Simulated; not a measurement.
Reactions of C₄H₉N, SMILES `C=C(C)CN`.

Computed with an electronic-structure code on PBE0-D4/def2-TZVP structures; ΔE is electronic, products minus reactants. CBS: MP2 limit from def2 TZ/QZ plus the TZ coupled-cluster correction, frozen cores. This one scheme is used for every species. DFT in def2-TZVPP. def2 core potentials past Kr. For Mg, Te outer-core shells are correlated without core-valence functions, which leaves a few kJ/mol of doubt a bond. One conformer a species, not always the lowest.

| reaction | B2PLYP (kJ/mol) | CCSD(T)/CBS(def2) (kJ/mol) |
| --- | --- | --- |
| `C=C(C)CN` + CH₃OH → `COCN` + `C=CC` | 13 | 21 |
| `C=C(C)CN` + `N[SiH2]N` → `NCN[SiH2]N` + `C=CC` | 31 | 35 |
| `C=C(C)CN` + `BN` → `BNC(=C)C` + CH₃NH₂ | 11 | 14 |
| `C=C(C)CN` + `[NH2][Mg][OH]` → `C[O][Mg][NH2]` + `C=CCN` | 74 | 80 |
| `C=C(C)CN` + H₂Te → `C=C(C)[TeH]` + CH₃NH₂ | 8 | 6 |
| `C=C(C)CN` + `CB(O)O` → `CCB(O)O` + `C=CCN` | 19 | 18 |

Largest T1 diagnostic: 0.013, for `BNC(=C)C`.

Wall times of runs on species here: PBE0-D4/def2-TZVP vibrational analysis (11 runs), 1.5 s to 4.5 min each. They ran on 2 to 4 threads of various AMD EPYC, Arm Neoverse and Intel Xeon processors (where recorded). Some shared hosts; development build.
